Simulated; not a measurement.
Isolated molecules relaxed with PBE0-D4/def2-TZVP; ΔE leaves out vibrations. CCSD(T)/CBS is the MP2 limit (def2-TZVPP, def2-QZVPP) plus CCSD(T) − MP2 in def2-TZVPP, frozen cores. This one scheme is used for every species. DFT in def2-TZVPP. def2 core potentials past Kr. For W outer-core shells are correlated without core-valence functions, which leaves a few kJ/mol of doubt a bond.

`[CH3][W](=[O])(=[O])[F]` + HCl → `[O]=[W](=[O])([F])[Cl]` + CH₄  (ligand exchange at a W–C bond)

CCSD(T)/CBS gives -1.30 eV.

Problem. Another level gave -1.40 eV. Which?
A. BLYP/def2-TZVPP
B. MP2/def2-TZVPP
C. HF/def2-TZVPP
D. CCSD/def2-TZVPP

Solution. A. BLYP -1.40, HF/def2-TZVPP -1.34, MP2/def2-TZVPP -1.45, CCSD/def2-TZVPP -1.24 eV.

Problem. What do rigid-rotor, harmonic-oscillator terms from PBE0-D4/def2-TZVP frequencies (298.15 K, 1 bar) make of the CCSD(T)/CBS value? (Best estimate.)

Solution. The program gave: ΔZPE = +0.10 eV, ΔH = -1.20 eV, ΔS = -9 J/(mol·K), ΔG = -1.17 eV.

Largest T1 diagnostic among the species: 0.023, so the coupled-cluster value is less sure than usual.

From BLYP to BHLYP (50 % exact exchange), in def2-TZVPP and without D4, ΔE moves by +0.04 eV. Leaving LDA and LC-ωPBE aside and taking each functional with its dispersion term where it has one, the values, not all of them listed here, spread over 0.16 eV, from B97M-V to ωB97M-V. LDA lies +0.06 eV from PBE without D4.

CCSD(T)/CBS has its own doubt, a few kJ/mol and more with outer-core shells, so smaller differences from it don't rank the levels.

Wall-clock times of runs on species here (2 to 8 atoms): PBE0-D4/def2-TZVPP single point (4 runs), 0.2 to 2.1 s each; CCSD(T)/def2-TZVPP single point (4 runs), 0.25 s to 1.7 min each. They ran on 2 to 4 threads of Arm Neoverse V2 or Intel Xeon Platinum 8488C (where recorded). Some hosts were shared, so the times are rough. The program was a development build.
